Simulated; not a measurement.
Reaction (formal exchange of groups at a W–C bond): `[CH3][W](=[O])(=[O])[F]` + `C=CF` → `[O]=[W](=[O])([F])[F]` + `C=CC`

Gas-phase electronic energies from the program, PBE0-D4/def2-TZVP geometries. CBS: MP2 limit from def2 TZ/QZ plus the TZ coupled-cluster correction, frozen cores. Functionals use def2-TZVPP. Elements past krypton have def2 core potentials. For W outer-core shells are correlated without core-valence functions, which leaves a few kJ/mol of doubt a bond.

| species | ωB97X-V energy (Eh) |
| --- | --- |
| `[CH3][W](=[O])(=[O])[F]` | -357.46850 |
| `C=CF` | -177.84100 |
| `[O]=[W](=[O])([F])[F]` | -417.45790 |
| `C=CC` | -117.91232 |

Q: Work out ΔE.

A: ΔE = (-417.45790) + (-117.91232) − (-357.46850) − (-177.84100) = -0.06072 Eh = -159.4 kJ/mol. CCSD(T)/CBS gives -155.1 kJ/mol.

Q: What do rigid-rotor, harmonic-oscillator terms from PBE0-D4/def2-TZVP frequencies (298.15 K, 1 bar) make of the CCSD(T)/CBS value? (Estimate.)

A: the program gave: ΔZPE = +6.2 kJ/mol, ΔH = -150.1 kJ/mol, ΔS = -14 J/(mol·K), ΔG = -146.1 kJ/mol.

Largest T1 diagnostic among the species: 0.023, so the coupled-cluster value is less sure than usual.

At CCSD(T), def2-SVP lies −4.1 kJ/mol from the extrapolated value and def2-TZVPP +0.7 kJ/mol. Leaving LDA and LC-ωPBE aside and taking each functional with its dispersion term where it has one, the values, not all of them listed here, spread over 13.2 kJ/mol, from B97M-V to HSE06-D4. LDA lies +5.9 kJ/mol from PBE without D4. From r2SCAN to r2SCAN0 (25 % exact exchange), in def2-TZVPP and without D4, ΔE moves by +3.0 kJ/mol.

Wall-clock times of runs on species here (5 to 9 atoms): HSE06-D4/def2-TZVPP single point, 1.1 s on 2 threads; LC-wPBE/def2-TZVPP single point (2 runs), 1.6 to 1.7 s each on 4 threads; B97M-V/def2-TZVPP single point (4 runs), 3.1 to 5.5 s each on 2 to 4 threads; PBE0-D4/def2-TZVP vibrational analysis (4 runs), 28 to 67 s each on 2 to 4 threads. They ran on Arm Neoverse V1 or Intel Xeon Platinum 8488C (where recorded). Some hosts were shared, and the program was a development build.
